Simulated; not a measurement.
All-electron atom: Rn XLVIII in [Kr] 4d3.

Calculated with a radial shooting solver on a logarithmic mesh with Libxc functionals: Dirac Kohn-Sham, relativistic LDA (MacDonald-Vosko exchange, VWN5 correlation), spin-unpolarised, spherical densities, finite nucleus; open shells fill j = l - 1/2 first; Fermi nuclear charge, rms radius 5.6915 fm.

Energy parts (Ry):
| part | energy |
|---|---|
| total | -44037.9473 |
| kinetic | 52490.4275 |
| electron-nucleus | -105140.4566 |
| Hartree | 9139.8914 |
| exchange-correlation | -527.8096 |

Orbitals (lengths in bohr, moments of r in powers of bohr; r(max) is where P^2 peaks):
| orbital | occ. | eigenvalue (Ry) | r(max) | small-component weight |
|---|---|---|---|---|
| 1s1/2 | 2 | -7346.212 | 0.009179 | 1.08e-01 |
| 2s1/2 | 2 | -1478.415 | 0.05391 | 2.52e-02 |
| 2p1/2 | 2 | -1430.529 | 0.03907 | 2.53e-02 |
| 2p3/2 | 4 | -1231.224 | 0.04722 | 2.20e-02 |
| 3s1/2 | 2 | -486.9528 | 0.1509 | 8.75e-03 |
| 3p1/2 | 2 | -465.4997 | 0.1401 | 8.70e-03 |
| 3p3/2 | 4 | -419.1307 | 0.1560 | 7.76e-03 |
| 3d3/2 | 4 | -384.7062 | 0.1203 | 7.62e-03 |
| 3d5/2 | 6 | -374.8603 | 0.1246 | 7.38e-03 |
| 4s1/2 | 2 | -223.3532 | 0.3219 | 3.77e-03 |
| 4p1/2 | 2 | -213.8706 | 0.3163 | 3.70e-03 |
| 4p3/2 | 4 | -198.8969 | 0.3421 | 3.40e-03 |
| 4d3/2 | 3 | -184.0028 | 0.3243 | 3.25e-03 |
| 4d5/2 | 0 | -180.8488 | 0.3314 | 3.17e-03 |
| 5s1/2 | 0 | -127.3791 | 0.5776 | 2.03e-03 |
| 5p1/2 | 0 | -122.8124 | 0.5791 | 1.99e-03 |
| 5p3/2 | 0 | -116.3019 | 0.6146 | 1.87e-03 |

The highest occupied level is 4d3/2 at -2503.5 eV. The density falls to 0.001 e/bohr^3 at r = 0.91 bohr. For comparison, the ionisation energy in NIST's Atomic Spectra Database is 2535 eV (theoretical). In exact Kohn-Sham theory the highest level is minus the ionisation energy, but local and semilocal functionals leave it too shallow, through self-interaction and a potential that decays too fast; potentials with the right tail come closer.

Beside tabulated values, note that spin-unpolarised runs miss the spin-polarisation part of the exchange energy of open shells.

The calculation behind this took 0.11 s (wall time) on one thread (processor not recorded).
